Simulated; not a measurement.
Problem. Charge is removed step by step from the 6p down level of the bohrium ion Bh2+, starting from [Hg] 5f14 6p(up 3, down 3) 6d4 7s1. All-electron calculation, scalar-relativistic Kohn-Sham, PBE, spin-polarised, spherical densities, finite nucleus; open shells are filled with parallel spins first (spin-orbit coupling, left out, can overturn this in heavy ions); Fermi nuclear charge, rms radius 5.97 fm (estimated from 0.836 A^(1/3) + 0.57 fm). Program: a radial shooting solver on a logarithmic mesh with Libxc functionals. At the starting occupation the eigenvalue is -60.938 eV. Estimate the energy to remove one whole electron from this level, the eigenvalue at the end, and how far E(n) bends from a straight line.

Solution. Delta-SCF 67.355 eV; final eigenvalue -74.126 eV; the deviation from the straight line is -1.648 eV at 0.5 electron removed, the largest on the grid computed. Slater's transition state (half an electron removed) gives 67.416 eV. Integrating minus the eigenvalue over the occupation (Janak's theorem) gives 67.455 eV. In this scalar-relativistic scheme the density is built from large components alone, so the theorem holds only approximately. The mean slope of the eigenvalue, de/dn, is 13.2 eV per electron.

Timing: 5 timed runs behind this needed 0.47 s of wall time each, on one thread (processor not recorded).
